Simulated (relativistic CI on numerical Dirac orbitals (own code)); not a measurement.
Slater and spin-orbit integrals, Cn42+

Method of calculation: Dirac-Coulomb-Breit CI, KLI orbitals optimised for each configuration, model QED (radiative potential, 1s self-energy scaled to tabulated hydrogen-like ionisation energies up to Z = 110 and extrapolated), unscaled Slater integrals (own radial code, finite nucleus).

Slater integrals F^k, G^k are unscaled and averaged over j, outside the closed core [Kr] 4d10 4f14; ζ comes from projecting the Hamiltonian with its Breit term on Σ l·s of the shell.

- 5s2 5p6 5d2: F^2(5d,5d) = 200190, F^4(5d,5d) = 138940, ζ(5d) = 133140 cm⁻¹; <r>(5d) = 0.5143, <r^2>(5d) = 0.2979 (bohr units).
- 5s2 5p6 5d 5f: ζ(5d) = 133330, F^2(5d,5f) = 193700, F^4(5d,5f) = 133100, G^1(5d,5f) = 237050, G^3(5d,5f) = 154020, G^5(5d,5f) = 113510, ζ(5f) = 25363 cm⁻¹; <r>(5d) = 0.5144, <r^2>(5d) = 0.298, <r>(5f) = 0.533, <r^2>(5f) = 0.3224 (bohr units).
- 5s2 5p5 5d3: ζ(5p) = 1.3717e+06, F^2(5d,5d) = 200270, F^4(5d,5d) = 138990, F^2(5p,5d) = 205500, G^1(5p,5d) = 250730, G^3(5p,5d) = 160840, ζ(5d) = 133580 cm⁻¹; <r>(5p) = 0.4754, <r^2>(5p) = 0.2541, <r>(5d) = 0.5141, <r^2>(5d) = 0.2977 (bohr units).

**Question.** Give the Racah parameters of the d shell in 5s2 5p6 5d2.

**Answer.** B = F²/49 − 5F⁴/441 = 2510 cm⁻¹ and C = 35F⁴/441 = 11027 cm⁻¹.

Averages of the first 10 configurations, taken without configuration mixing, which lowers the lowest level and can move excited configurations by several eV; other configurations of the list can lie among them:

```
 Configuration  Parity  States  Average energy above the lowest level (eV)
   5s2 5p6 5d2    even      45                                        53.9
 5s2 5p6 5d 5f     odd     140                                       291.7
   5s2 5p5 5d3     odd     720                                       335.5
 5s2 5p6 5d 5g    even     180                                       506.1
 5s2 5p6 5d 6s    even      20                                       365.7
5s2 5p5 5d2 5f    even    3780                                       571.3
    5s 5p6 5d3    even     240                                       627.5
 5s2 5p6 5f 6s     odd      28                                       604.7
5s2 5p5 5d2 5g     odd    4860                                       786.0
 5s2 5p6 5d 6p     odd      60                                       498.2
```

Cost: the run behind this took 2.2 s of wall time on one thread of Arm Neoverse V1. The host was shared with other jobs, which can slow a run.
